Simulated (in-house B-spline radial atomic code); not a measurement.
Configurations of At⁵⁺, with energies counted from [Xe] 4f14 5d10 6s2. Method: Dirac-Hartree-Fock, average of configuration, Fermi nucleus of rms radius 5.53912 fm. Calculated with an all-electron radial atomic-structure program (B-spline basis). Energies include first-order Breit, QED and recoil terms.

Occupations are held fixed; configurations that lie above the ionisation limit could autoionise.

```tsv
configuration	E - E(ref) (eV)	highest orbital	its <r> (bohr)
[Xe] 4f14 5d10 6s1 (8p1/2)1	52.001	8p1/2	6.089
[Xe] 4f14 (5d3/2)3 (5d5/2)6 6s2 (9f7/2)1	96.019	9f7/2	13.47
[Kr] 4d10 4f14 5s2 (5p1/2)2 (5p3/2)3 5d10 6s2 (9f5/2)1	173.23	9f5/2	13.42
[Kr] 4d10 4f14 5s2 (5p1/2)2 (5p3/2)3 5d10 6s2 (10f7/2)1	175.12	10f7/2	17.51
[Kr] 4d10 4f14 5s2 (5p1/2)1 (5p3/2)4 5d10 6s2 (7f5/2)1	195.82	7f5/2	6.805
[Kr] (4d3/2)3 (4d5/2)6 4f14 5s2 5p6 5d10 6s2 (8p3/2)1	577.58	8p3/2	6.268
[Kr] (4d3/2)3 (4d5/2)6 4f14 5s2 5p6 5d10 6s2 (9p1/2)1	583.03	9p1/2	8.745
```

Order these further configurations by energy, lowest first.
A. [Xe] 4f14 (5d3/2)3 (5d5/2)6 6s2 (10p1/2)1
B. [Kr] 4d10 4f14 5s2 (5p1/2)2 (5p3/2)3 5d10 6s2 (6d3/2)1
C. [Xe] (4f5/2)5 (4f7/2)8 5d10 6s2 (8p1/2)1
D. [Kr] (4d3/2)3 (4d5/2)6 4f14 5s2 5p6 5d10 6s2 (10d5/2)1
E. [Xe] (4f5/2)5 (4f7/2)8 5d10 6s2 (9f7/2)1

A (94.402 eV), B (141.98 eV), C (251.17 eV), E (262.79 eV), D (588.48 eV).

How far above the reference does [Xe] 4f14 5d10 6s1 (7p1/2)1 lie?

40.324 eV; its least bound orbital is 7p1/2 with <r> = 3.828 bohr.

How far above the reference does [Xe] 4f14 (5d3/2)3 (5d5/2)6 6s2 (10d5/2)1 lie?

96.113 eV; its least bound orbital is 10d5/2 with <r> = 14.19 bohr.

Time and hardware: 15 timed runs behind this took 1.3 to 1.5 s of wall time each (median 1.5 s), on one thread (processor not recorded).
